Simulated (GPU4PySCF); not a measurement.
Si(Me)(OEt)3 (C₇H₁₈O₃Si), SMILES C(O[Si](OCC)(C)OCC)C.

Geometry optimised at r2SCAN-D4/def2-TZVP. The isomer is the one that the SMILES or the coordinates give; other isomers of the formula were not compared. Other conformers were not sampled.

Two levels are set side by side: TDDFT-PBE/def2-SVPD (GPU4PySCF) and TDDFT-CAM-B3LYP/def2-SVPD (GPU4PySCF). Vertical, same geometry. The lowest singlet is HOMO→LUMO 89 % with PBE and HOMO→LUMO 51 %, HOMO−1→LUMO 17 %, HOMO→LUMO+1 10 % with the other functional; states are paired by order. Differences are taken from unrounded values.

| quantity | TDDFT-PBE |
|---|---|
| lowest singlet excitation (eV) | 6.28 |
| lowest triplet excitation (TDA) (eV) | 6.22 |

Q: These are the TDDFT-PBE values. What does TDDFT-CAM-B3LYP give? (An estimate is asked for; the answer gives what the named calculation found.)

A: 
| quantity | TDDFT-CAM-B3LYP | TDDFT-PBE minus TDDFT-CAM-B3LYP |
|---|---|---|
| lowest singlet excitation (eV) | 7.80 | -1.53 |
| lowest triplet excitation (TDA) (eV) | 7.64 | -1.42 |

A lower first singlet is the usual sign of a functional without exact exchange. Differences between two approximate levels are no errors against the true value.
